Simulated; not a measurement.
The gradient vanishes at this geometry of C2H9FSi2 (point group Cs).

```xyz
14

C      1.0555    -1.5290    -0.2694
Si     0.2883     0.0356     0.4244
C      0.9367     1.5632    -0.4497
F      0.7317     0.1443     1.9949
Si    -2.0719    -0.0570     0.3806
H      0.7814    -1.6604    -1.3272
H      0.7177    -2.4181     0.2816
H      2.1533    -1.4818    -0.2052
H      0.5295     2.4817    -0.0038
H      0.6579     1.5498    -1.5142
H      2.0346     1.6079    -0.3855
H     -2.5518    -0.1564    -1.0371
H     -2.5849    -1.2517     1.1245
H     -2.6781     1.1719     0.9858
```
Charge 0, spin multiplicity 1.

### Question
Minimum or saddle, according to PBE/def2-TZVP, restricted?

### Answer
Minimum. Modes (cm⁻¹): 84, 124, 127, 136, 157, 198, 228, 244, 400, 472, 476, 637, 670, 722, 753, 768, 802, 852, 864, 905, 908, 1230, 1236, 1396, 1399, 1404, 1413, 2141, 2155, 2161, 2969, 2970, 3047, 3049, 3058, 3058.
